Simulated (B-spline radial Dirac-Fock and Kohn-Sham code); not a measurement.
## Core-hole lifetimes of Cu⁺

System: the Cu⁺ ion in the configuration [Ar] 3d10, inside a Watson sphere of charge -1 and radius 2.7 Å (a model of the Madelung potential; inside it an electron's potential energy is raised by 5.3 eV).

These are calculated numbers from an atomic code on a B-spline grid; the model is one-electron (LDA, Dirac) transition rates at Dirac-Fock energies.

Partial widths are in eV. Coster-Kronig decay leaves a hole in the same principal shell; its rates are the weakest part of the model, often 1.5 to 2.5 times too large and more for N holes. Holes without an open Auger channel, or with an unreliable SCF state, are not listed.

| hole | radiative | Auger | Coster-Kronig | total | fluorescence yield | lifetime (fs) |
| --- | --- | --- | --- | --- | --- | --- |
| 1s | 0.662 | 0.805 | 0 | 1.47 | 0.451 | 0.448 |
| 2s | 0.00489 | 0.426 | 8.76 | 9.19 | 0.000532 | 0.0716 |
| 2p1/2 | 0.00606 | 0.611 | 0 | 0.617 | 0.00982 | 1.07 |
| 2p3/2 | 0.00596 | 0.631 | 0 | 0.637 | 0.00936 | 1.03 |
| 3s | 4.03e-05 | 0 | 3.74 | 3.74 | ? | ? |
| 3p1/2 | 0.000125 | 0 | 4.12 | 4.12 | 3.04e-05 | 0.160 |
| 3p3/2 | 0.000117 | 0 | 4.00 | 4.00 | 2.94e-05 | 0.165 |

Q: What are the fluorescence yield and the lifetime of the 3s hole?

A: The yield is the radiative width over the total, 1.08e-05, and the lifetime is ħ/Γ = 0.176 fs.
